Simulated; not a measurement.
Spin states of CH2S (C=S). Each multiplicity (1, 3) was relaxed separately, from its own r2SCANh/def2-TZVP geometry; that of the singlet:

```xyz
4

C     -0.1062     0.0186    -0.0205
S      1.4427    -0.2524     0.2791
H     -0.4391     0.8222    -0.6758
H     -0.8974    -0.5884     0.4173
```

Charge 0. Energies are electronic, without zero-point terms. Only these multiplicities were tried. The multiplicity alone is fixed; the spatial state is the one that the search reached.

Problem. Give the order of the spin states from frozen-core CCSD(T)/def2-TZVP (restricted for the singlet, unrestricted otherwise).

Solution. Singlet < triplet. The singlet lies lowest; the triplet follows 42.3 kcal/mol above it.

```
state    ΔE (kcal/mol)  <S²> of the reference  point group     bonding  Hessian
-------  -------------  ---------------------  -----------  ----------  -------
singlet            0.0                   0.00          C2v  same bonds  minimum
triplet           42.3                   2.03           Cs  same bonds  minimum
```

- singlet: Distances (Å): C1–S2 1.618, C1–H3 1.091, C1–H4 1.091; angles (°): S2–C1–H3 122.0, S2–C1–H4 122.0, H3–C1–H4 116.1.
- triplet: Bond lengths (Å): C1–S2 1.692, C1–H3 1.084, C1–H4 1.084; angles (°): S2–C1–H3 119.0, S2–C1–H4 119.0, H3–C1–H4 119.9.

singlet: The log notes that the restricted HF determinant, a minimum among restricted ones, is lowered by spin polarisation, as is common in HF with low-lying triplets, stretched bonds or diradicals.
